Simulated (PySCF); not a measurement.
Structure problem from calculated spectra and properties.

Elements present: C, H, N and Si. Monoisotopic mass: 117.0430 u.

* 1H NMR: chemical shifts (computed TMS as zero) by class: 5.20 (1 H), 5.00 (1 H), 4.91 (1 H), 2.39 (2 H), 0.47 (2 H), 0.39 (2 H), 0.32 (2 H) ppm [GIAO PBE0/pcSseg-1]
* XPS: Si2p3/2 106.0, Si2p3/2 106.2, C1s 289.1 (×2), C1s 290.8, N1s 405.0, Si1s 1845.8, Si1s 1846.0 eV [ΔSCF SCAN, pcX-2 on the ionised atom, pcseg-1 elsewhere, spin-free X2C, 2p3/2 from a spin–orbit splitting computed afterwards within the 2p shell]
* 13C NMR: chemical shifts (computed TMS as zero) by class: 31.8 (1 C), -8.3 (2 C) ppm [GIAO PBE0/pcSseg-1]
* Rotational structure: rotational constants A, B, C: 3.409, 1.693, 1.582 GHz [PBE0-D3(BJ)/def2-SVP]
* Dipole: 1.71 D [B3LYP/def2-SVPD]
* Triplet: lowest triplet excitation (Tamm–Dancoff): 5.56 eV [TDA B3LYP/def2-SVPD]

The electronic properties come from PySCF, for the isolated species, density fitting. Levels stand in brackets. One conformer (not necessarily the lowest) at the PBE0-D3(BJ)/def2-SVP geometry, without solvent, vibrations or thermal averaging. NMR classes are plain means over equivalent atoms (diastereotopic ones count apart unless rotation or inversion swaps them), as if these changed places fast.

Problem. Which formula fits the mass and the elements?

Solution. C3H11NSi2 (calculated 117.0430). No other formula that holds each of these elements comes within 0.0003 u with a fitting electron parity and a possible valence count.

Problem. Give a SMILES that accounts for the data.

Solution. Numbering: `[NH2:1][CH2:2][SiH:3]1[CH2:4][SiH2:5][CH2:6]1`. Its formula, C3H11NSi2, gives 1 degree of unsaturation: 1 ring and 0 π bonds in the structure found. 3 carbons fall into 2 classes; from least to most shielded: chain sp3 carbon bound to nitrogen [C2] (31.8 ppm), ring sp3 carbon bound to silicon [C4/C6] (-8.3 ppm, 2 C). Hydrogen classes from least to most shielded: 1 H on an SiH silicon, Si3 (5.20 ppm), 1 H on an SiH2 silicon, Si5 (5.00 ppm), 1 H on an SiH2 silicon, Si5 (4.91 ppm), 2 H on an sp3 carbon bound to nitrogen, C2 (2.39 ppm), 2 H on 2 like atoms (sp3 carbon bound to silicon), C4/C6 (0.47 ppm), 2 H on 2 like atoms (sp3 carbon bound to silicon), C4/C6 (0.39 ppm, a mean of values up to 0.7 ppm apart in this geometry), 2 H on a primary amine nitrogen, N1 (0.32 ppm, a mean of values up to 0.6 ppm apart in this geometry). The core levels belong to: Si2p3/2 106.0 eV, SiH silicon [Si3]; Si2p3/2 106.2 eV, SiH2 silicon [Si5]; C1s 289.1 eV, sp3 carbon bound to silicon [C4/C6]; C1s 290.8 eV, sp3 carbon bound to nitrogen [C2]; N1s 405.0 eV, primary amine nitrogen [N1]; Si1s 1845.8 eV, SiH silicon [Si3]; Si1s 1846.0 eV, SiH2 silicon [Si5]. One atom of each topological class was ionised and stands for its class. By its constants the optimised geometry is an asymmetric top. Structure: `NC[SiH]1C[SiH2]C1`. Computed isomers that give other values at the same levels: `CN[SiH]1C[SiH2]C1` (core binding energies: Si2p3/2 106.3, Si2p3/2 106.3, C1s 289.3 (×2), C1s 291.5, N1s 404.2, Si1s 1846.1, Si1s 1846.2 eV); `CNC1[SiH2]C[SiH2]1` (13C chemical shifts (computed TMS as zero) by class: 41.4 (1 C), 39.7 (1 C), -15.5 (1 C) ppm); `C[C@@H]1C[SiH2]N[SiH2]1` (smallest rotational constant: 1.342 GHz; this holds for the one conformer computed). The assignments are read from this structure; whether some other isomer fits the data as well wasn't checked.

Shape of the structure used: `[NH2:1][CH2:2][SiH:3]1[CH2:4][SiH2:5][CH2:6]1`: N1–C2–Si3–C4 -54°, H–N1–C2–Si3 170°, H–N1–C2–Si3 -72°.

Run times: 7 timed runs behind this (inputs of 17 atoms) needed 23 s to 4.2 min of wall time each (median 71 s), on one thread of Arm Neoverse N1 (where recorded). Of these: PBE0/pcSseg-1 NMR shielding (2 runs), 23 to 34 s each; PBE0-D3(BJ)/def2-SVP geometry optimisation (2 runs), 41 s to 2.3 min each; TDDFT B3LYP/def2-SVPD, 4.2 min. This isn't a like-for-like benchmark. Some hosts were shared with other jobs, which can slow a run.
